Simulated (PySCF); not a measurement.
**Computed structure and properties of [Hf(CH3)3]+**

System: [Hf(CH3)3]+ (singlet); start: displaced along the imaginary mode (C3). Method: PySCF 2.14.0, RKS PBE0, Hf def2-SVP with ECP60, C def2-SVP, H def2-SVP; non-relativistic Hamiltonian with scalar-relativistic core potentials where named; density fitting; no spin-orbit coupling.

Input of the relaxation:

```python
mol = gto.M(atom='''
Hf     0.00000    -0.00000     0.03609
C      2.16321    -0.02958    -0.15511
H      2.64881     0.65094    -0.90463
H      2.47475     0.38732     0.85347
H      2.61938    -1.03638    -0.25000
C     -1.05599     1.88818    -0.15511
H     -1.88813     1.96846    -0.90463
H     -1.57280     1.94953     0.85347
H     -0.41216     2.78664    -0.25000
C     -1.10722    -1.85860    -0.15511
H     -0.76068    -2.61940    -0.90463
H     -0.90194    -2.33685     0.85347
H     -2.20722    -1.75026    -0.25000''',
    basis={'Hf': 'def2-SVP', 'C': 'def2-SVP', 'H': 'def2-SVP'},
    ecp={'Hf': 'def2-SVP'},
    charge=1, spin=0)
mf = dft.RKS(mol, xc='PBE0')
mf.grids.atom_grid = (50, 194)
mf = mf.density_fit()  # fitting sets: Hf def2-universal-JKFIT, C def2-universal-JKFIT, H def2-universal-JKFIT
mf.conv_tol = 1e-08; mf.max_cycle = 55
mf.kernel(dm0)  # dm0: converged density of the start geometry
# quasi-Newton relaxation in Cartesian coordinates to a largest gradient under 0.00045 Eh/bohr, steps kept in the point group
```

Run from Python with OMP_NUM_THREADS=2; the lines above give its settings. Where DIIS fails, smearing, a level shift and second-order steps follow.
It took 2 min on 2 threads of Arm Neoverse V2, on a shared host, from the converged density of the start.

Course of the relaxation:

| step | energy above end (eV) | largest force component within the symmetry (eV/Å) |
| --- | --- | --- |
| 0 | 0.6482 | 0.576 |
| 1 | 0.5173 | 0.630 |
| 2 | 0.3429 | 0.534 |
| 3 | 0.2538 | 0.749 |
| 4 | 0.1524 | 0.388 |
| 5 | 0.0910 | 0.373 |
| 6 | 0.0720 | 0.285 |
| 7 | 0.0621 | 0.150 |
| 23 | 0.0005 | 0.037 |
| 24 | 0.0002 | 0.031 |
| 25 | 0.0000 | 0.031 |
| 26 | 0.0000 | 0.024 |
| 27 | 0.0001 | 0.014 |
| 28 | 0.0000 | 0.004 |
(The steps between are left out.)

Relaxed geometry (C3):

```xyz
13

Hf    0.0000    0.0000    0.9433
C     1.8909   -0.0523   -0.0549
H     1.8038    0.2438   -1.1154
H     2.6054    0.6407    0.4316
H     2.3125   -1.0750   -0.0200
C    -0.9002    1.6638   -0.0549
H    -1.1131    1.4403   -1.1154
H    -1.8575    1.9361    0.4316
H    -0.2253    2.5402   -0.0200
C    -0.9908   -1.6115   -0.0549
H    -0.6908   -1.6841   -1.1154
H    -0.7479   -2.5767    0.4316
H    -2.0872   -1.4652   -0.0200
```

```
      contact      Å
 Hf1–C2 (CH3)  2.139
 Hf1–C6 (CH3)  2.139
Hf1–C10 (CH3)  2.139
```

On the finer grid (75, 302):

```json
{"HOMO": "-12.74 eV", "LUMO": "-7.11 eV", "Dipole about the centre of mass": "2.33 D", "Set of Mulliken populations of Hf1 outside the core potential": "s 2.66, p 6.12, d 1.94, f 0.08", "D3(BJ) dispersion energy (not in the energies)": "-0.220 eV"}
```

| atom | Mulliken (e) | Löwdin (e) | spin (e) |
| --- | --- | --- | --- |
| Hf1 | 1.20 | 0.81 | 0.00 |
| C2 | -0.51 | -0.23 | 0.00 |
| H3 | 0.16 | 0.10 | 0.00 |
| H4 | 0.14 | 0.09 | 0.00 |
| H5 | 0.15 | 0.09 | 0.00 |
| C6 | -0.51 | -0.23 | 0.00 |
| H7 | 0.16 | 0.10 | 0.00 |
| H8 | 0.14 | 0.09 | 0.00 |
| H9 | 0.15 | 0.09 | 0.00 |
| C10 | -0.51 | -0.23 | 0.00 |
| H11 | 0.16 | 0.10 | 0.00 |
| H12 | 0.14 | 0.09 | 0.00 |
| H13 | 0.15 | 0.09 | 0.00 |

On the grid (50, 194), as all that follows. Harmonic modes: a minimum; lowest 78 cm⁻¹ (negative: unstable), highest 3138 cm⁻¹, zero-point energy 2.769 eV.

Taking off one CH3 (charge -1, singlet; the rest: singlet) in vacuum, both parts rigid, costs 17.19 eV; the small basis without counterpoise inflates it. Most of it is the attraction of opposite charges; other ways to part are cheaper, and one spin state was tried for the rest.

Rigid scan of CH3 along the line from its metal:

| distance to C2 (Å) | energy (eV) |
| --- | --- |
| 1.84 | 1.049 |
| 1.94 | 0.401 |
| 2.04 | 0.087 |
| 2.14 | 0.000 |
| 2.24 | 0.065 |
| 2.34 | 0.230 |
| 2.54 | 0.719 |
| 2.84 | 1.577 |
| 3.24 | 2.630 |
| 3.74 | 3.636 |

One start shape was tried, so this needn't be the lowest isomer.
